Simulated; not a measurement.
Cost and result for the atomization energy of CH$_{3}$F$_{3}$GeO (`C[O][Ge]([F])([F])[F]`) (9 atoms, 8 bonds).

```xyz
9

C     0.639    1.028   -0.760
O     0.765   -0.307   -0.276
Ge   -0.488   -1.014    0.675
F    -0.774   -0.159    2.122
F    -0.039   -2.600    1.071
F    -1.981   -1.066   -0.147
H     1.542    1.239   -1.332
H     0.565    1.745    0.062
H    -0.229    1.135   -1.415
```

The species carries charge 0 and has multiplicity 1. Correlated methods include outer-core shells of Ge, which these sets cover unevenly. Scalar relativity is left out up to krypton. The structure was optimised at the PBE0-D4/def2-TZVP level. It is one conformer, not always the lowest. Program: an electronic-structure code. Hardware: A = 2 threads of a server CPU on a shared host; B = 2 threads of an AMD EPYC 7R13 on a shared host and a share of an NVIDIA H100 80 GB. Times are those of one run each, without the atoms' runs, and a repeat can differ threefold. Electronic energies, without spin–orbit coupling; frozen cores. CCSD(T)/CBS adds CCSD(T) − MP2 in def2-TZVPP to the MP2 limit, and its time is that of the two runs behind it. T1 = 0.012. With those shells the extrapolation isn't a true limit. B3LYP takes the VWN-RPA correlation (the form of Gaussian; ORCA's B3LYP/G).

CCSD(T)/CBS is a level of theory with its own doubt, some kJ/mol a heavy atom from the limit and from the frozen cores, so smaller differences don't rank the functionals.

```
                                level  functions  wall time
               BLYP-D4/def2-TZVPP [A]        245       12 s
          CAM-B3LYP-D4/def2-TZVPP [A]        245       15 s
                B2PLYP/def2-TZVPP [A]        245       20 s
               PBE0-D4/def2-TZVPP [A]        245       24 s
B3LYP-D4/def2-TZVPP (with forces) [A]        245       26 s
               ωB97X-V/def2-TZVPP [A]        245       27 s
           LDA (SPW92)/def2-TZVPP [A]        245       28 s
 ωB97M-V/def2-TZVPP (with forces) [A]        245       34 s
                 CCSD(T)/def2-SVP [A]        117       39 s
                B97M-V/def2-TZVPP [A]        245       41 s
               CCSD(T)/def2-TZVPP [B]        245       71 s
                   MP2/def2-QZVPP [B]        464      110 s
                    CCSD(T)/CBS(def2)          –    2.9 min
```

Question: What atomization energy does each give, and how far from CCSD(T)/CBS? (Estimate.)

Answer: the program gave:
```csv
level,atomization (kcal/mol),difference from CCSD(T)/CBS,per bond
BLYP-D4/def2-TZVPP [A],825.4,-7.0,-0.9
CAM-B3LYP-D4/def2-TZVPP [A],829.8,-2.6,-0.3
B2PLYP/def2-TZVPP [A],819.4,-13.0,-1.6
PBE0-D4/def2-TZVPP [A],819.1,-13.3,-1.7
B3LYP-D4/def2-TZVPP (with forces) [A],818.6,-13.8,-1.7
ωB97X-V/def2-TZVPP [A],831.1,-1.3,-0.2
LDA (SPW92)/def2-TZVPP [A],968.9,136.5,17.1
ωB97M-V/def2-TZVPP (with forces) [A],825.7,-6.7,-0.8
CCSD(T)/def2-SVP [A],777.3,-55.1,-6.9
B97M-V/def2-TZVPP [A],829.3,-3.1,-0.4
CCSD(T)/def2-TZVPP [B],812.2,-20.2,-2.5
MP2/def2-QZVPP [B],856.3,23.9,3.0
CCSD(T)/CBS(def2),832.4,0.0,0.0
```

From PBE to PBE0 (25 % exact exchange), in def2-TZVPP and without D4, the atomization energy moves by −25.7 kcal/mol: exact exchange takes away binding that semilocal exchange gives to molecules. Leaving LDA and LC-ωPBE aside and taking each functional with its dispersion term where it has one, the values, not all of them listed here, spread over 61.7 kcal/mol, from BHLYP-D4 to PBE-D4. LDA lies +127.5 kcal/mol from PBE without D4, its usual overbinding. In def2-TZVPP, CCSD(T) changes the Hartree–Fock value by +230.0 kcal/mol (the triples alone add +15.3 kcal/mol) and MP2 changes it by +261.6 kcal/mol; breaking electron pairs costs correlation energy, which Hartree–Fock lacks.

For some Ge, Se and Sn compounds the MP2-based and the directly extrapolated limit differ by 10 to 25 kJ/mol.
